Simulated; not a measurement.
`CCC[S][AlH2]` + NH₃ → `NC[S][AlH2]` + `CC`  (substitution at a C–C bond)

Calculated with an electronic-structure code (gas phase, PBE0-D4/def2-TZVP geometries, no zero-point term in ΔE). CBS: MP2 limit from def2 TZ/QZ plus the TZ coupled-cluster correction, frozen cores. This one scheme is used for every species. DFT in def2-TZVPP. Each species was taken in one conformer, which may not be the lowest.

| species | PBE energy (Eh) |
| --- | --- |
| `CCC[S][AlH2]` | -759.96129 |
| NH₃ | -56.51059 |
| `NC[S][AlH2]` | -736.72689 |
| `CC` | -79.73271 |

Problem. Work out ΔE.

Solution. ΔE = (-736.72689) + (-79.73271) − (-759.96129) − (-56.51059) = 0.01228 Eh = +0.33 eV. CCSD(T)/CBS gives +0.46 eV.

Largest T1 diagnostic among the species: 0.011.

The D4 term adds +0.06 eV with B3LYP and +0.04 eV with PBE0; it sums over pairs of atoms, weighted by their polarisabilities, and B3LYP, whose exchange is more repulsive, gets the larger term. In def2-TZVPP, CCSD(T) changes the Hartree–Fock value by +0.11 eV (the triples alone add +0.01 eV) and MP2 changes it by +0.15 eV.

B3LYP here is the variant with VWN-RPA as its local correlation; programs differ in this.

Wall times of runs on species here (4 to 14 atoms): PBE0-D4/def2-TZVPP single point (4 runs), 0.46 to 4.9 s each; CCSD(T)/def2-TZVPP single point (4 runs), 1.6 s to 15 min each. They ran on 2 to 4 threads of various AMD EPYC, Arm Neoverse and Intel Xeon processors (where recorded). Some hosts were shared with other jobs. The program was a development build.
